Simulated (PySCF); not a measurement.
Match each property card to its molecule.

Structures:
1. `F/C=C(/F)CF`
2. `C[C@@H]1[SiH2][C@@H]1F`
3. `[H][Al]([H])[SiH3]`
4. `C(C)(NC)=O`

Card P (geometry PBE0-D3(BJ)/def2-SVP):
* Rotational constants A, B, C: 10.126, 3.910, 2.924 GHz
* Static isotropic polarisability (CAM-B3LYP/def2-SVPD): 50.2 au
* Largest of the computed one-bond spin–spin couplings (means over like bonds) (B3LYP/pcJ-1, spin–dipole term left out for some pairs): 13C–1H +143.6 (×3), 13C–1H +134.0 (×3), 15N–1H -96.1, 13C–13C +55.0, 17O–13C +28.4, 15N–13C -16.0, 15N–13C -14.4 Hz
* Strongest line among the 10 lowest singlet transitions (TDDFT CAM-B3LYP/def2-SVPD): S4 at 7.41 eV (167 nm, f = 0.217)
* Dipole moment (CAM-B3LYP/def2-SVPD): 3.99 D
* HOMO energy (CAM-B3LYP/def2-SVPD): -8.82 eV
* Isotropic shieldings of nuclei other than C and H, by class (GIAO PBE0/pcSseg-1): 146 (1 N), -98 (1 O) ppm

Card Q (geometry PBE0-D3(BJ)/def2-SVP):
* Rotational constants A, B, C: 4.917, 2.676, 1.861 GHz
* Static isotropic polarisability (CAM-B3LYP/def2-SVPD): 40.4 au
* Dipole moment (CAM-B3LYP/def2-SVPD): 1.86 D
* HOMO energy (CAM-B3LYP/def2-SVPD): -9.26 eV
* 13C chemical shifts (computed TMS as zero) by class (GIAO PBE/pcSseg-2): 165.3 (1 C), 153.1 (1 C), 78.7 (1 C) ppm
* Strongest line among the 10 lowest singlet transitions (TDDFT CAM-B3LYP/def2-SVPD): S1 at 7.02 eV (177 nm, f = 0.316)

Card R (geometry PBE0-D3(BJ)/def2-SVP):
* Rotational constants A, B, C: 4.675, 3.850, 2.550 GHz
* Static isotropic polarisability (CAM-B3LYP/def2-SVPD): 64.9 au
* Core binding energies (ΔSCF SCAN, pcX-2 on the ionised atom, pcseg-1 elsewhere, spin-free X2C, 2p3/2 from a spin–orbit splitting computed afterwards within the 2p shell): Si2p3/2 106.6, C1s 290.3, C1s 290.8, C1s 292.1, F1s 692.2, Si1s 1846.3 eV
* Lowest triplet excitation (Tamm–Dancoff) (TDA CAM-B3LYP/def2-SVPD): 4.78 eV
* 13C chemical shifts (computed TMS as zero) by class (GIAO PBE/pcSseg-2): 84.8 (1 C), 14.4 (1 C), 11.5 (1 C) ppm

Card S (geometry PBE0-D3(BJ)/def2-SVP):
- Rotational constants A, B, C: 52.208, 4.866, 4.694 GHz
- Static isotropic polarisability (CAM-B3LYP/def2-SVPD): 63.9 au
- Lowest singlet excitation (TDDFT CAM-B3LYP/def2-SVPD): 4.24 eV (292 nm, f = 0.003)
- Strongest line among the 15 lowest singlet transitions (TDDFT CAM-B3LYP/def2-SVPD): S8 at 7.55 eV (164 nm, f = 0.512)
- Core binding energies (ΔSCF SCAN, pcX-2 on the ionised atom, pcseg-1 elsewhere, spin-free X2C, 2p3/2 from a spin–orbit splitting computed afterwards within the 2p shell): Si2p3/2 106.3, Al1s 1567.2, Si1s 1846.0 eV

All species are isolated and taken at one optimised geometry, non-relativistic unless stated; the electronic structure was computed with PySCF and density fitting. NMR classes are plain means over equivalent atoms (diastereotopic ones count apart unless rotation or inversion swaps them), as if these changed places fast.

Which card belongs to which structure?

P = 4, Q = 1, R = 2, S = 3. What ties each card to its structure:
- 1 (card Q), C3H3F3, monoisotopic mass 96.0 u, 6 heavy atoms: 3 C in 3 classes; the least shielded carbon (165.3 ppm) is a vinylic C–F carbon; an asymmetric top with C = 1.861 GHz, the lowest such constant on the cards; polarisability 40.4 au for 48 electrons, the smallest shown; dipole 1.86 D.
- 2 (card R), C3H7FSi, monoisotopic mass 90.0 u, 5 heavy atoms: 3 C in 3 classes; core lines of C, F and Si; the least shielded carbon (84.8 ppm) is an sp3 C–F carbon; an asymmetric top with C = 2.550 GHz; polarisability 64.9 au for 48 electrons, the largest shown.
- 3 (card S), AlH5Si, monoisotopic mass 60.0 u, 2 heavy atoms: core lines of Al and Si; an asymmetric top with C = 4.694 GHz, the highest such constant on the cards; polarisability 63.9 au for 32 electrons.
- 4 (card P), C3H7NO, monoisotopic mass 73.1 u, 5 heavy atoms: an asymmetric top with C = 2.924 GHz; polarisability 50.2 au for 40 electrons; dipole 3.99 D.

Cost: 14 timed runs behind this (inputs of 7 to 12 atoms) took 4.1 to 74 s of wall time each (median 34 s), on one thread of Arm Neoverse N1 (where recorded). Among them: PBE0/pcSseg-1 NMR shielding (12 atoms), 7.2 s; B3LYP/pcJ-1 indirect spin-spin coupling (12 atoms), 17 s; PBE0-D3(BJ)/def2-SVP geometry optimisation (4 runs, 7 to 12 atoms), 5.2 to 56 s each; TDDFT CAM-B3LYP/def2-SVPD (4 runs, 7 to 12 atoms), 4.1 to 74 s each; PBE/pcSseg-2 NMR shielding (2 runs, 9 to 12 atoms), 46 to 55 s each. This isn't a like-for-like benchmark. Some hosts were shared, so the times are rough.
